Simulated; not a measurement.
`F[CH2][GeH2][GeH3]` + `OB(O)[SiH3]` → `OB([SiH3])OCF` + `[GeH3][GeH3]`  (substitution at a C–Ge bond)

Gas-phase electronic energies from the program, PBE0-D4/def2-TZVP geometries. CCSD(T)/CBS is the MP2 limit (def2-TZVPP, def2-QZVPP) plus CCSD(T) − MP2 in def2-TZVPP, frozen cores. Functionals use def2-TZVPP. For Ge outer-core shells are correlated without core-valence functions, which leaves a few kJ/mol of doubt a bond. Scalar relativity is left out up to krypton. One conformer a species, not always the lowest.

```tsv
level	ΔE (eV)
PBE	0.18
SCS-MP2/def2-TZVPP	0.18
CCSD/def2-TZVPP	0.15
HF/CBS(def2)	0.01
```

Question: What does CCSD(T)/CBS give? (Best estimate.)

Answer: The calculation gave: +0.19 eV. The listed levels differ from it by -0.01, -0.01, -0.04, -0.18 eV.

Largest T1 diagnostic among the species: 0.014.

In def2-TZVPP, CCSD(T) changes the Hartree–Fock value by +0.14 eV (the triples alone add +0.00 eV) and MP2 changes it by +0.20 eV.

CCSD(T)/CBS has its own doubt, a few kJ/mol and more with outer-core shells, so smaller differences from it don't rank the levels.

Wall times of runs on species here (8 to 12 atoms): PBE0-D4/def2-TZVPP single point (4 runs), 2.3 to 6 s each on 2 to 4 threads; PBE0-D4/def2-TZVP vibrational analysis (2 runs), 1.8 min each on 2 threads. They ran on various AMD EPYC, Arm Neoverse and Intel Xeon processors (where recorded). Some hosts were shared with other jobs. The program was a development build.
